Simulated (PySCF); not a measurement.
Caution: the unrestricted state is spin-contaminated.

# [V(OH)2] (charge 0, multiplicity 2)

Calculation: r2SCAN-D4/def2-TZVP // r2SCAN-D4/def2-SVP in PySCF.

The highest occupied spin orbital is -4.05 eV. The dipole moment is 0.01 D and the mean distance from the central atom to its bonded neighbours is 1.755 Å. The coordination number is 2, the charge on the central atom (Mulliken) is 0.91 e and the charge on the central atom (meta-Löwdin) comes out as 0.81 e. The spin population on the central atom (Mulliken) comes out as 1.05 and the total energy comes out as -29814.47 eV. The cost comes out as roughly 16 core-minutes.

Bonded distances (Å): V1–O2 1.755, V1–O4 1.755, O2–H3 0.960, O4–H5 0.960. Bond angles (°): O2–V1–O4 179.9, V1–O2–H3 179.9, V1–O4–H5 179.9.
Charge 0, spin multiplicity 2.
